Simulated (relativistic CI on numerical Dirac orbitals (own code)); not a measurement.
Th4+: M4,5 absorption edge

Computed with this model: Dirac-Coulomb-Breit CI, orbitals from a KLI potential per configuration, model QED, valence Slater integrals scaled by 0.8, multiplet model of core-to-valence dipole absorption; configurations [Xe] 4f14 5d10 6s2 6p6 → [Ar] 3d9 4s2 4p6 4d10 4f14 5s2 5p6 5d10 5f 6s2 6p6; 80 K; Lorentzian 3 eV and Gaussian 0.5 eV FWHM. Energies are those of the free ion, without screening or charge transfer. The branching ratio is the share of the lower-energy edge in the whole absorption, uncertain by about 0.02 where the edges overlap. S is read from ⟨S²⟩ = S(S + 1).

free ion: ground-state S = 0.00, centroid 3397.79 eV, branching ratio 0.609. Peaks (eV, height): 3336.5 (100), 3493.5 (65).

The statistical ratio of this edge is 3/5 = 0.600. Values above it arise where the holes sit mainly in the j = l + 1/2 valence subshell or the ground state has high spin; values below it where core-valence Coulomb terms move weight to the upper edge, as in nearly empty shells. At deep edges of heavy elements the radial integrals of the two core levels differ, which raises the baseline.

Strongest unbroadened transitions for free ion:

```csv
Energy (eV),Relative strength
3336.25,100.0
3493.64,64.2
```
